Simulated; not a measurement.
Species: Ac33+. Configuration: [Kr] 4d10 4f10. Calculated with a radial shooting solver on a logarithmic mesh with Libxc functionals: non-relativistic Kohn-Sham, TPSS, spin-polarised, spherical densities, point nucleus; open shells are filled with parallel spins first (spin-orbit coupling, left out, can overturn this in heavy ions); meta-GGA in the generalised Kohn-Sham scheme; relativity is left out, which matters for an element this heavy.

Normalised radial functions P(r) = r R(r), r in bohr:

r         4s down
0.002148   0.2509
0.003079   0.3290
0.004449   0.4150
0.006377   0.4856
0.009213   0.5045
0.01321    0.4109
0.01908    0.1371
0.02735   -0.3032
0.03951   -0.7415
0.05664   -0.7436
0.08183    0.0322
0.1173     1.0438
0.1681     0.8876
0.2429    -0.8430
0.3482    -1.9828
0.503     -1.2727
0.721     -0.3034
1.042     -0.0199

4s down: eigenvalue -1964.8 eV, 3 radial nodes at r = 0.0216, 0.0809, 0.207 bohr, <r> = 0.371 bohr, 90 % of the charge inside 0.525 bohr.

The run behind this took 0.19 s on one thread (processor not recorded).
